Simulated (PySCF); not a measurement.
Input for PySCF (singlet TeClBr with the Te–Br bond stretched to 1.8 times its relaxed length; the SCF reference is closed-shell RHF, which describes such a broken bond poorly):
```python
from pyscf import gto, scf, mcscf, mrpt
import numpy

mol = gto.M(
    atom='''
Te    0.24500412    0.23500123    0.79775214
Cl    1.06541306    1.80872383   -0.72118554
Br   -1.78268971   -2.39780284   -2.14109663
''',
    basis='sto-3g',
    verbose=4,
)

mf = scf.RHF(mol)
mf.kernel()
mc = mcscf.CASSCF(mf, 3, 4)
mc.fix_spin_(ss=0.0)
mc.kernel()
occ = numpy.linalg.eigvalsh(mc.fcisolver.make_rdm1(mc.ci, mc.ncas, mc.nelecas))[::-1]
ss = mc.fcisolver.spin_square(mc.ci, mc.ncas, mc.nelecas)[0]
print('natural occupations', occ.round(4), ' <S^2>', round(ss, 4))
e2 = mrpt.NEVPT(mc).kernel()
print('E(NEVPT2) = %.10f' % (mc.e_tot + e2))
```

Give the number of basis functions at the level CASSCF(4,3)+NEVPT2/STO-3G in PySCF.

54

Give the total energy at the level CASSCF(4,3)+NEVPT2/STO-3G.

-9546.3769 Eh

Give the SCF-reference HOMO-LUMO gap at the level CASSCF(4,3)+NEVPT2/STO-3G.

3.15 eV

Estimate the SCF-reference Mulliken (on the basis functions themselves) charges in atom order that CASSCF(4,3)+NEVPT2/STO-3G returns for this input.

Te1 0.36, Cl2 -0.27, Br3 -0.08
